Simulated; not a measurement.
Results of a calculation; reference values are marked as such.
Ionisation of Po, [Hg] 6p4, to Po+, [Hg] 6p3, under several functionals. Dirac Kohn-Sham, spin-unpolarised, spherical densities, finite nucleus; open shells fill j = l - 1/2 first; a radial shooting solver on a logarithmic mesh with Libxc functionals.

functional                                        E(Po) (hartree)  Exc (hartree)  IE (eV)  -e(HOMO) (eV)  <r> HOMO (bohr)  IE error (eV)
exchange-only LDA                                     -22219.8356      -386.2304    7.318          3.904            3.041         -1.100
XLYP                                                  -22242.7065      -409.3030    8.117          4.649            3.012         -0.301
exchange-only B88                                     -22236.9845      -403.5323    7.387          3.978            3.050         -1.031
RPBE                                                  -22241.0269      -407.6195    8.143          4.697            2.990         -0.275
LDA (Slater exchange, Perdew-Zunger correlation)      -22228.6829      -395.1701    8.419          4.936            2.972         +0.001

NIST Atomic Spectra Database: 8.418 eV (measured). Closest: LDA (Slater exchange, Perdew-Zunger correlation). The Delta-SCF values span 1.10 eV, the total energies 22.87 hartree. The highest occupied level is 6p3/2. Spin polarisation and multiplet splitting are left out, so open shells lie too high by an amount that depends on their filling.

Beside tabulated values, note that spin-unpolarised runs miss the spin-polarisation part of the exchange energy of open shells.

Cost: 10 timed runs behind this took 0.15 to 0.17 s of wall time each (median 0.16 s), on one thread (processor not recorded).
